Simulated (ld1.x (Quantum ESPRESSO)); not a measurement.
Building the TM potential for cerium (Ce) (LDA (PZ), scalar-relativistic).

The input file (ld1.x (Quantum ESPRESSO) 7.5):

```
&input
   title='Ce', zed=58., rel=1, dft='PZ', iswitch=3,
   config='[Xe] 4f1 5d1 6s2 6p0',
   nld=3, rlderiv=2.95, eminld=-5.0, emaxld=5.0, deld=0.02
 /
 &inputp
   pseudotype=2, tm=.true., lloc=-1, rcloc=2.45,
   nlcc=.false.,
   file_pseudopw='Ce.UPF', file_wfcaegen='ae.wfc', file_wfcncgen='nc.wfc', file_beta='beta', file_chi='chi'
 /
3
5S  1  0   2.00   0.00  2.30  2.30  0.0
5P  2  1   6.00   0.00  2.70  2.70  0.0
5D  3  2   1.00   0.00  2.65  2.65  0.0
 &test
   configts(1)='5s2 5p6 5d1 6s2 6p0'
 /
```

Command:

```bash
ld1.x < Ce.in > Ce.out
```

Output (shortened: banner, matrices, multipoles, cross overlaps and the repeated all-electron block are left out):

```
Program LD1 v.7.5
     --------------------------- All-electron run ----------------------------

     Ce
     scalar relativistic calculation

     atomic number is 58.00
     dft =PZ   lsd =0 sic =0 latt =0  beta=0.20 tr2=1.0E-14
     Exchange-correlation= PZ
                           (   1   1   0   0   0   0   0)
     mesh =1255 r(mesh) = 100.94310 a.u. xmin = -7.00 dx = 0.01250
     1 Ry =  13.60569312 eV, c = 137.03599908

     n l     nl                  e(Ry)          e(Ha)          e(eV)
     1 0     1S 1( 2.00)     -2956.8433     -1478.4216    -40229.9022
     2 0     2S 1( 2.00)      -473.5142      -236.7571     -6442.4895
     2 1     2P 1( 6.00)      -424.2900      -212.1450     -5772.7598
     3 0     3S 1( 2.00)      -101.9295       -50.9647     -1386.8211
     3 1     3P 1( 6.00)       -86.2732       -43.1366     -1173.8062
     4 0     4S 1( 2.00)       -20.5960       -10.2980      -280.2223
     4 1     4P 1( 6.00)       -15.4807        -7.7404      -210.6263
     3 2     3D 1(10.00)       -63.9749       -31.9874      -870.4224
     5 0     5S 1( 2.00)        -2.9931        -1.4965       -40.7227
     5 1     5P 1( 6.00)        -1.7124        -0.8562       -23.2990
     4 2     4D 1(10.00)        -8.1169        -4.0585      -110.4361
     4 3     4F 1( 1.00)        -0.4123        -0.2061        -5.6096
     5 2     5D 1( 1.00)        -0.2340        -0.1170        -3.1835
     6 0     6S 1( 2.00)        -0.2856        -0.1428        -3.8859
     6 1     6P 1( 0.00)        -0.1037        -0.0519        -1.4116

     final scf error:  9.7E-15 reached in  29 iterations

     Etot =  -17707.775999 Ry,   -8853.887999 Ha, -240926.566130 eV

     Ekin =   18764.819858 Ry,    9382.409929 Ha,  255308.380501 eV
     Encl =  -42907.120808 Ry,  -21453.560404 Ha, -583781.118502 eV
     Eh   =    6839.715353 Ry,    3419.857677 Ha,   93059.068145 eV
     Exc  =    -405.190403 Ry,    -202.595201 Ha,   -5512.896274 eV

     normalization and overlap integrals

     s(1S/1S) =  1.000000  <r> =   0.0246  <r2> =    0.0008  r(max) =   0.0158
     s(2S/2S) =  1.000000  <r> =   0.1053  <r2> =    0.0131  r(max) =   0.0887
     s(2P/2P) =  1.000000  <r> =   0.0924  <r2> =    0.0104  r(max) =   0.0717
     s(3S/3S) =  1.000000  <r> =   0.2790  <r2> =    0.0889  r(max) =   0.2534
     s(3P/3P) =  1.000000  <r> =   0.2770  <r2> =    0.0889  r(max) =   0.2502
     s(4S/4S) =  1.000000  <r> =   0.6377  <r2> =    0.4589  r(max) =   0.5928
     s(4P/4P) =  1.000000  <r> =   0.6752  <r2> =    0.5185  r(max) =   0.6154
     s(3D/3D) =  1.000000  <r> =   0.2537  <r2> =    0.0759  r(max) =   0.2049
     s(5S/5S) =  1.000000  <r> =   1.5148  <r2> =    2.5796  r(max) =   1.3697
     s(5P/5P) =  1.000000  <r> =   1.7601  <r2> =    3.5154  r(max) =   1.5327
     s(4D/4D) =  1.000000  <r> =   0.7448  <r2> =    0.6434  r(max) =   0.6551
     s(4F/4F) =  1.000000  <r> =   1.1023  <r2> =    1.6174  r(max) =   0.7061
     s(5D/5D) =  1.000000  <r> =   2.9467  <r2> =   10.4843  r(max) =   2.1751
     s(6S/6S) =  1.000000  <r> =   4.2993  <r2> =   20.9289  r(max) =   3.6769
     s(6P/6P) =  1.000000  <r> =   5.8231  <r2> =   38.7733  r(max) =   4.9016

     ------------------------ End of All-electron run ------------------------

     --------------------- Generating NC pseudopotential ---------------------

      Generating local potential from pseudized AE potential:
      Matching radius rcloc =   2.4500

      Local pseudo, rcloc= 2.434 Estimated cut-off energy=     4.21 Ry

      Wfc   5S  rcut= 2.315  Using Troullier-Martins method

      Wfc   5P  rcut= 2.690  Using Troullier-Martins method

      Wfc   5D  rcut= 2.624  Using Troullier-Martins method

     ------------------- End of pseudopotential generation -------------------

     Computing logarithmic derivative in   2.95449
     Computing logarithmic derivative in   2.95449
     Computing the partial wave expansion
     R is outside the sphere for l=    0 j= 0.00
     R is outside the sphere for l=    1 j= 0.00
     R is outside the sphere for l=    2 j= 0.00

     ---------------------- Testing the pseudopotential ----------------------

     Ce
     scalar relativistic calculation

     atomic number is 58.00   valence charge is 11.00
     dft =PZ   lsd =0 sic =0 latt =0  beta=0.20 tr2=1.0E-14
     mesh =1255 r(mesh) = 100.94310 xmin = -7.00 dx = 0.01250

     n l     nl             e AE (Ry)        e PS (Ry)    De AE-PS (Ry)
     1 0     5S   1( 2.00)       -2.99306       -2.99306       -0.00000
     2 1     5P   1( 6.00)       -1.71244       -1.71244        0.00000
     3 2     5D   1( 1.00)       -0.23398       -0.23398       -0.00000
     2 0     6S   1( 2.00)       -0.28561       -0.28195       -0.00366
     3 1     6P   1( 0.00)       -0.10375       -0.10388        0.00013

     eps = 9.0E-15  iter = 16

     Etot =  -17707.775999 Ry,   -8853.887999 Ha, -240926.566130 eV
     Etotps =   -65.283375 Ry,     -32.641687 Ha,    -888.225562 eV

     Ekin =      15.373127 Ry,       7.686564 Ha,     209.162050 eV
     Encl =    -126.932199 Ry,     -63.466099 Ha,   -1727.000541 eV
     Ehrt =      50.733207 Ry,      25.366604 Ha,     690.260452 eV
     Ecxc =      -8.174385 Ry,      -4.087193 Ha,    -111.218180 eV
     Epseu=       3.716875 Ry,       1.858437 Ha,      50.570657 eV

     ---------------------- End of pseudopotential test ----------------------
```

Generation and configuration tests took about 2.6 s on one core of a shared server CPU.
